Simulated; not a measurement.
The nuclear charge of the uranium ion U2+ is varied continuously with 90 electrons held in [Rn] 5f4. Method: Dirac Kohn-Sham, LDA (Slater exchange, Perdew-Wang correlation), spin-unpolarised, spherical densities, finite nucleus; open shells fill j = l - 1/2 first; Fermi nuclear charge, rms radius 5.8571 fm; computed with a radial shooting solver on a logarithmic mesh with Libxc functionals. By the Hellmann-Feynman theorem dE/dZ = E(electron-nucleus)/Z, the electronic potential at the nucleus (averaged over a nucleus of fixed radius).

Z     E (hartree)  E(electron-nucleus)/Z (hartree)   HOMO  e(HOMO) (eV)  <r> HOMO (bohr)
91    -27271.6677                         -771.099  5f5/2        -3.584            1.993
91.1  -27348.8521                         -772.590  5f5/2        -4.322            1.911
91.2  -27426.1857                         -774.081  5f5/2        -5.139            1.843
91.3  -27503.6683                         -775.572  5f5/2        -6.026            1.785
91.4  -27581.3001                         -777.063  5f5/2        -6.975            1.735
91.5  -27659.0810                         -778.555  5f5/2        -7.981            1.691
91.6  -27737.0111                         -780.047  5f5/2        -9.036            1.652
91.7  -27815.0905                         -781.541  5f5/2       -10.136            1.617
91.8  -27893.3193                         -783.036  5f5/2       -11.278            1.585
91.9  -27971.6977                         -784.532  5f5/2       -12.459            1.556
92    -28050.2257                         -786.030  5f5/2       -13.675            1.530
92.1  -28128.9036                         -787.529  5f5/2       -14.925            1.505
92.2  -28207.7315                         -789.030  5f5/2       -16.207            1.482
92.3  -28286.7096                         -790.532  5f5/2       -17.518            1.460
92.4  -28365.8380                         -792.037  5f5/2       -18.859            1.440
92.5  -28445.1170                         -793.543  5f5/2       -20.227            1.421
92.6  -28524.5466                         -795.051  5f5/2       -21.621            1.403
92.7  -28604.1272                         -796.561  5f5/2       -23.041            1.386
92.8  -28683.8589                         -798.073  5f5/2       -24.486            1.370
92.9  -28763.7418                         -799.587  5f5/2       -25.955            1.354
93    -28843.7763                         -801.103  5f5/2       -27.447            1.340

The central difference of E at Z = 92 is -786.030 hartree, to compare with the third column; the second derivative is -15 hartree.

Timing: 21 timed runs behind this needed 0.25 to 0.3 s of wall time each (median 0.26 s), on one thread (processor not recorded).
